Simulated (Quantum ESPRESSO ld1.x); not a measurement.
Values are calculated unless marked as measured or tabulated.
Species: the californium ion Cf4+. Configuration: [Rn] 5f8 (the NIST ground configuration). Level of theory: scalar-relativistic Kohn-Sham, revPBE, spin-unpolarised, spherical densities, point nucleus (ld1.x of Quantum ESPRESSO 7.5).

Normalised radial functions P(r) = r R(r), r in bohr:

r,4f,5s
0.001634,0.0000,0.2439
0.002196,0.0000,0.2775
0.002929,0.0000,0.3055
0.003907,0.0000,0.3222
0.005253,0.0001,0.3177
0.007006,0.0002,0.2794
0.009345,0.0004,0.1945
0.01256,0.0012,0.0497
0.01676,0.0034,-0.1399
0.02253,0.0095,-0.3447
0.03005,0.0246,-0.4710
0.04008,0.0608,-0.4145
0.05388,0.1445,-0.0924
0.07186,0.3094,0.3806
0.09585,0.5993,0.6718
0.1289,1.0375,0.3721
0.1719,1.5147,-0.4352
0.2292,1.8401,-0.9521
0.3082,1.7898,-0.3596
0.4111,1.3421,0.9114
0.5483,0.7415,1.5973
0.7371,0.2732,1.1994
0.9832,0.0648,0.4895
1.311,0.0087,0.1079
1.763,0.0005,0.0109
2.351,0.0000,0.0005
3.136,0.0000,0.0000
4.217,0.0000,0.0000

4f: eigenvalue -563.18 eV, 0 radial nodes, <r> = 0.316 bohr, 90 % of the charge inside 0.485 bohr. 5s: eigenvalue -450.26 eV, 4 radial nodes at r = 0.0136, 0.0572, 0.149, 0.336 bohr, <r> = 0.588 bohr, 90 % of the charge inside 0.829 bohr.

Time and hardware: the calculation behind this needed 0.87 s of wall time on one thread of Intel Xeon at 2.6 GHz. The host was shared with other jobs.
